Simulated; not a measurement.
Coulomb parameter of the 5f shell of the mendelevium ion Md+ in the model configuration [Rn] 5f12 6d1 7s1, as a second difference U = [E(n + 1) + E(n - 1) - 2 E(n)] / (1)^2 with all orbitals relaxed. "Bare": the charge of the atom changes with n. "Screened": the 6d shell takes up the change at fixed total charge, which measures U(5f,5f) + U(6d,6d) - 2 U(5f,6d). Calculated with a radial shooting solver on a logarithmic mesh with Libxc functionals: scalar-relativistic Kohn-Sham, r2SCAN, spin-unpolarised, spherical densities, finite nucleus; meta-GGA in the generalised Kohn-Sham scheme; Fermi nuclear charge, rms radius 5.89 fm (estimated from 0.836 A^(1/3) + 0.57 fm).

| case | configuration | E - E(n) (eV) |
|---|---|---|
| start | [Rn] 5f12 6d1 7s1 | 0.000 |
| bare +1 | [Rn] 5f13 6d1 7s1 | -11.305 |
| bare -1 | [Rn] 5f11 6d1 7s1 | 24.593 |
| screened +1 | [Rn] 5f13 7s1 | -8.375 |
| screened -1 | [Rn] 5f11 6d2 7s1 | 11.871 |

U(bare) = 13.288 eV, U(screened by 6d) = 3.497 eV, against the Slater integral F0(5f,5f) = 23.863 eV with frozen orbitals.

Cost: 5 timed runs behind this took 0.16 to 0.18 s of wall time each (median 0.17 s), on one thread (processor not recorded).
